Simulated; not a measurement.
Reaction (substitution at a C–C bond): `BN=CC` + H–F → `BN=CF` + CH₄

Isolated molecules relaxed with PBE0-D4/def2-TZVP; ΔE leaves out vibrations. CBS: MP2 limit from def2 TZ/QZ plus the TZ coupled-cluster correction, frozen cores. This one scheme is used for every species. DFT in def2-TZVPP.

`BN=CC`:

Cartesian coordinates in Å:
```
B 0.190 1.113 1.761
N 0.307 0.215 0.757
C 0.402 -0.602 -0.174
C -0.428 -0.572 -1.415
H -0.575 0.886 2.654
H 0.856 2.109 1.728
H 1.139 -1.412 -0.102
H -0.985 -1.509 -1.515
H -1.124 0.265 -1.399
H 0.217 -0.493 -2.295
```

H–F:

Cartesian coordinates in Å:
```
F -0.208 0.392 0.121
H 0.208 -0.392 -0.121
```

`BN=CF`:

Cartesian coordinates in Å:
```
B -0.997 0.781 -0.422
N 0.038 0.022 0.042
C 0.956 -0.680 0.440
F 1.168 -1.918 -0.023
H -2.052 0.718 0.136
H -0.811 1.492 -1.365
H 1.698 -0.415 1.192
```

CH₄:

Cartesian coordinates in Å:
```
C 0.000 0.000 0.000
H 0.082 0.334 -1.034
H -0.171 0.860 0.647
H 0.923 -0.498 0.295
H -0.834 -0.695 0.092
```

```json
{"level": "revPBE-D4", "ΔE (kcal/mol)": "2.4"}
{"level": "revPBE", "ΔE (kcal/mol)": "0.4"}
```

Task: What does CCSD(T)/CBS give? (An estimate is asked.)

Result: Computed: +5.1 kcal/mol. The listed levels differ from it by -2.7, -4.7 kcal/mol.

Largest T1 diagnostic among the species: 0.015.

The D4 term adds +1.2 kcal/mol with B3LYP and +0.7 kcal/mol with PBE0; it sums over pairs of atoms, weighted by their polarisabilities, and B3LYP, whose exchange is more repulsive, gets the larger term. Leaving LDA and LC-ωPBE aside and taking each functional with its dispersion term where it has one, the values, not all of them listed here, spread over 3.4 kcal/mol, from B97M-V to PBE-QIDH. LDA lies +1.3 kcal/mol from PBE without D4.

B3LYP here is the variant with VWN-RPA as its local correlation; programs differ in this.

CCSD(T)/CBS has its own doubt, a few kJ/mol and more with outer-core shells, so smaller differences from it don't rank the levels.

Wall times of runs on species here (2 to 10 atoms): revPBE-D4/def2-TZVPP single point (4 runs), 0.15 to 1.8 s each; PBE-D4/def2-TZVPP single point (4 runs), 0.2 to 2.1 s each; LC-wPBE/def2-TZVPP single point (2 runs), 1.8 to 2.1 s each; B97M-V/def2-TZVPP single point (4 runs), 0.45 to 7.5 s each; CCSD(T)/def2-TZVPP single point (4 runs), 0.25 to 57 s each; PBE0-D4/def2-TZVP vibrational analysis (4 runs), 1.2 s to 1.7 min each. They ran on 2 threads of Arm Neoverse V1 or Arm Neoverse V2 (where recorded). Some hosts were shared, so the times are rough. The program was a development build.
